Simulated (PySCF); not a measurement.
Isomers C5H11N3Si:

A. `c1nc(C)n([SiH](C)C)n1`
B. `N[SiH](N)Cn1cccc1`
C. `CC(C)n1ncc([SiH3])n1`

Spectrum 1. $^{13}$C{$^{1}$H} NMR (computed): δ 162.7 (C), 158.1 (CH), 15.6 (CH3), -0.9 (CH3).

Spectrum 2. $^{13}$C{$^{1}$H} NMR (computed): δ 147.6 (CH), 137.4 (C), 57.9 (CH), 25.4 (CH3).

Spectrum 3. $^{13}$C{$^{1}$H} NMR (computed): δ 122.2 (CH), 114.7 (CH), 40.5 (CH2).

Theoretical values (PySCF): NMR shieldings at PBE0/pcSseg-1/GIAO, geometry from GFN2-xTB. Non-relativistic, no solvent, single conformer, fast rotation and ring inversion assumed for equivalent nuclei.

Scale: $^{13}$C (σref 186.93) vs TMS (reference shieldings calculated alike). Shifts are as computed. Against solution values, carbons near 30 ppm lie about +3 ppm off and those near 130 ppm about +5 ppm. Of 1309 compounds with measured shifts, 239 miss one by over three times the rms of a fit or turn the order of signals round; such compounds aren't used in these exercises.

Question: Match each spectrum to its structure.

Answer: 1–A, 2–C, 3–B.

- Spectrum 1 (A): 4 $^{13}$C signals; δC 15.6 is a methyl carbon on an aromatic ring; δC -0.9 is a methyl carbon bonded to Si.
- Spectrum 2 (C): 4 $^{13}$C signals; δC 147.6 is an aromatic CH next to a ring nitrogen; δC 57.9 is an sp3 CH bonded to N.
- Spectrum 3 (B): 3 $^{13}$C signals; δC 40.5 is an sp3 CH2 bonded to N and Si; δC 122.2 is an aromatic CH next to a ring nitrogen.

Run times: 3 timed runs behind this (PBE0/pcSseg-1 NMR shielding; inputs of 20 atoms) needed 77 s to 2.4 min of wall time each, on one thread of Arm Neoverse N1 (where recorded). Some hosts were shared with other jobs, which can slow a run.
